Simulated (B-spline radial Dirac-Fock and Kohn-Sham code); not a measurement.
Kohn-Sham estimates against Dirac-Fock for the levels of Ac⁴²⁺

System: the Ac⁴²⁺ ion in the configuration 1s2 2s2 2p6 3s2 3p6 3d10 4s2 4p6 4d10 4f1.

The density-functional columns are spherical, spin-unpolarised Dirac-Kohn-Sham results without Breit or QED terms: −ε is minus the orbital energy of the initial state and ΔSCF the difference of two total energies. The reference in the last column comes from Dirac-Fock (average of configuration) total-energy differences with a finite nucleus, the Breit interaction including its frequency dependence, and self-energy and vacuum-polarisation corrections. All numbers are from a radial finite-basis atomic code, in eV; a selection of levels is shown. The Kohn-Sham columns are given as differences from the reference. For the 1s level of heavy atoms much of the gap between ΔSCF and the reference is the Breit and QED part, -656.2 eV here; for other levels the error of the functional can be larger.

```
level  LDA −ε − DF  LDA ΔSCF − DF  Dirac-Fock
   1s       -107.9         +649.8    108595.3
   2s       -209.6          -42.6     21697.2
2p1/2       -141.9          +68.0     20926.2
2p3/2       -176.6           -4.7     17715.4
   3s       -128.5          -61.7      6826.7
3p1/2       -104.6          -33.7      6483.1
3p3/2       -103.7          -39.8      5731.2
3d3/2        -78.9           -5.4      5191.0
3d5/2        -81.2          -10.1      5038.2
   4s        -67.1          -31.8      2905.8
4p1/2        -54.3          -18.6      2750.4
4p3/2        -54.6          -21.5      2523.1
4d3/2        -33.0           +1.1      2274.7
4d5/2        -33.8           -0.4      2229.6
   4f        -33.1           +3.2      1945.6
```

Values without a named source are computed, but for edge energies of neutral atoms, which are taken from tables.
